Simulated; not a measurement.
F2HOSV (`[OH][V]([F])([F])=[S]`). Total charge 0; spin multiplicity 1.

```xyz
6

O    -0.955   -0.257   -0.951
V     0.345   -0.127    0.188
F     0.295   -1.461    1.269
F     1.843   -0.100   -0.654
S     0.137    1.563    1.217
H    -1.664    0.383   -1.069
```

Task: What are the harmonic wavenumbers in cm⁻¹ at PBE0-D4/def2-TZVP (finite differences of forces, unscaled)? (Best estimate.)

Result: Computed: 209, 219, 225, 236, 258, 380, 613, 645, 761, 802, 830, 3882.

Task: Is this a minimum?

Result: Yes, all 12 modes are real.

Task: Give the ideal-gas thermochemistry at 298.15 K and 1 bar (rigid rotor, harmonic oscillator; point group Cs, symmetry number 1).

Result: Zero-point energy 54.2 kJ/mol; H(298) − E = 73.1 kJ/mol; entropy 334.0 J/(mol·K), of which translation 170.3, rotation 113.8, vibration 49.9; G(298) − E = -26.4 kJ/mol.

Task: Rotational constants (cm⁻¹)?

Result: 0.1134, 0.08041, 0.07953.

Wall times of runs on this molecule (6 atoms): PBE0-D4/def2-TZVP relaxation, 26 s; PBE0-D4/def2-TZVP vibrational analysis, 55 s. They ran on 4 threads of Arm Neoverse V1. The hosts were shared with other jobs. The program was a development build.
